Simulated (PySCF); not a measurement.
CNO, charge -1, singlet, geometry from GFN2-xTB (a state made from the parent by changing its charge); CAMB3LYP/def2-SVP in PySCF.

PySCF was given this input:
```python
from pyscf import gto, scf, dft

mol = gto.M(
    atom='''
N    -0.000000   -0.000000   -1.240961
C    -0.000000   -0.000000   -0.072743
O     0.000000    0.000000    1.140398
''',
    basis='def2-svp',
    charge=-1,
    spin=0,
    verbose=4,
)

mf = dft.RKS(mol)
mf.xc = 'camb3lyp'
mf.kernel()
mf.analyze()
```

It wrote (shortened):

```
PySCF version 2.14.0

[INPUT] verbose = 4
[INPUT] num. atoms = 3
[INPUT] num. electrons = 22
[INPUT] charge = -1
[INPUT] spin (= nelec alpha-beta = 2S) = 0
[INPUT] symmetry False subgroup None
[INPUT] Mole.unit = angstrom
[INPUT] Symbol           X                Y                Z      unit          X                Y                Z       unit  Magmom
[INPUT]  1 N      0.000000000000   0.000000000000  -1.240961000000 AA    0.000000000000   0.000000000000  -2.345076421266 Bohr   0.0
[INPUT]  2 C      0.000000000000   0.000000000000  -0.072743000000 AA    0.000000000000   0.000000000000  -0.137464347479 Bohr   0.0
[INPUT]  3 O      0.000000000000   0.000000000000   1.140398000000 AA    0.000000000000   0.000000000000   2.155039893002 Bohr   0.0

nuclear repulsion = 52.4070065199011
number of shells = 18
number of NR pGTOs = 72
number of NR cGTOs = 42
basis = def2-svp
ecp = {}

******** <class 'pyscf.dft.rks.RKS'> ********
method = RKS
initial guess = minao
damping factor = 0
level_shift factor = 0
DIIS = <class 'pyscf.scf.diis.CDIIS'>
diis_start_cycle = 1
diis_space = 8
diis_damp = 0
SCF conv_tol = 1e-09
SCF conv_tol_grad = None
SCF max_cycles = 50
direct_scf = True
direct_scf_tol = 1e-13
XC library pyscf.dft.libxc version 7.1.2
    S. Lehtola, C. Steigemann, M. J. T. Oliveira, and M. A. L. Marques,  SoftwareX 7, 1–5 (2018)
XC functionals = camb3lyp
    T. Yanai, D. P. Tew, and N. C. Handy,  Chem. Phys. Lett. 393, 51 (2004)
radial grids:
    Treutler-Ahlrichs [JCP 102, 346 (1995); DOI:10.1063/1.469408] (M4) radial grids

becke partition: Becke, JCP 88, 2547 (1988); DOI:10.1063/1.454033
pruning grids: <function nwchem_prune>
grids dens level: 3
symmetrized grids: False
atomic radii adjust function: <function treutler_atomic_radii_adjust>
small_rho_cutoff = 0
Set gradient conv threshold to 3.16228e-05
Initial guess from minao.
tot grids = 42104
init E= -168.18209221636
  HOMO = -0.343231345588484  LUMO = 0.0639784250440705  gap/eV = 11.08074
cycle= 1 E= -167.789234460341  delta_E= 0.393  |g|= 0.797  |ddm|= 2.28
  HOMO = 0.0490919795188135  LUMO = 0.435608299916318  gap/eV = 10.51764
cycle= 2 E= -167.742072837751  delta_E= 0.0472  |g|= 0.966  |ddm|= 1.22
  HOMO = -0.0369711670285556  LUMO = 0.432711722722738  gap/eV = 12.78072
cycle= 3 E= -167.91046962346  delta_E= -0.168  |g|= 0.0486  |ddm|= 0.651
  HOMO = -0.0511538429230064  LUMO = 0.423423936970133  gap/eV = 12.91392
cycle= 4 E= -167.911016231969  delta_E= -0.000547  |g|= 0.0197  |ddm|= 0.0605
  HOMO = -0.049511319826196  LUMO = 0.424299529886126  gap/eV = 12.89305
cycle= 5 E= -167.911059827496  delta_E= -4.36e-05  |g|= 0.0148  |ddm|= 0.0248
  HOMO = -0.0492459940622627  LUMO = 0.424883596848247  gap/eV = 12.90172
cycle= 6 E= -167.911105235839  delta_E= -4.54e-05  |g|= 0.00158  |ddm|= 0.0118
  HOMO = -0.0494187648260119  LUMO = 0.424727821991121  gap/eV = 12.90219
cycle= 7 E= -167.911105998424  delta_E= -7.63e-07  |g|= 0.000195  |ddm|= 0.0031
  HOMO = -0.0494199833579152  LUMO = 0.424731403339761  gap/eV = 12.90232
cycle= 8 E= -167.911106016362  delta_E= -1.79e-08  |g|= 3.2e-05  |ddm|= 0.000743
  HOMO = -0.0494198480250632  LUMO = 0.424732147356936  gap/eV = 12.90233
cycle= 9 E= -167.911106016715  delta_E= -3.52e-10  |g|= 4.09e-06  |ddm|= 9.51e-05
  HOMO = -0.0494192441430569  LUMO = 0.424732339483882  gap/eV = 12.90232
Extra cycle  E= -167.911106016721  delta_E= -6.68e-12  |g|= 3.62e-06  |ddm|= 1.59e-05
converged SCF energy = -167.911106016721
**** SCF Summaries ****
Total Energy =                        -167.911106016721334
Nuclear Repulsion Energy =              52.407006519901067
One-electron Energy =                 -338.826992571783933
Two-electron Energy =                  118.508880035161525
Two-electron Coulomb Energy =          139.620555851596208
DFT Exchange-Correlation Energy =      -21.111675816434683
HOMO-LUMO gap [eV] =                    12.902321774066957
**** MO energy ****
MO #1   energy= -18.9361938872895  occ= 2
MO #2   energy= -14.0842323380814  occ= 2
MO #3   energy= -10.0613220302077  occ= 2
MO #4   energy= -0.845865624979862 occ= 2
MO #5   energy= -0.673989938736615 occ= 2
MO #6   energy= -0.279855236690072 occ= 2
MO #7   energy= -0.224252815471437 occ= 2
MO #8   energy= -0.224252815471434 occ= 2
MO #9   energy= -0.152986448614181 occ= 2
MO #10  energy= -0.0494192441430649 occ= 2
MO #11  energy= -0.0494192441430569 occ= 2
MO #12  energy= 0.424732339483882  occ= 0
MO #13  energy= 0.438755750778409  occ= 0
MO #14  energy= 0.438755750778414  occ= 0
MO #15  energy= 0.670246967959938  occ= 0
MO #16  energy= 0.77594239541789   occ= 0
MO #17  energy= 0.775942395417896  occ= 0
MO #18  energy= 0.845832261362673  occ= 0
MO #19  energy= 0.987613397303001  occ= 0
 ** Mulliken pop on meta-lowdin orthogonal AOs  **
 ** Mulliken pop  **
 ** Mulliken atomic charges  **
charge of    0N =     -0.63805
charge of    1C =      0.25312
charge of    2O =     -0.61507

WARN: System has nonzero charge -1; the dipole moment is origin-dependent.
Location of origin: [0. 0. 0.]

Dipole moment(X, Y, Z, Debye): -0.00000,  0.00000,  1.43721
```
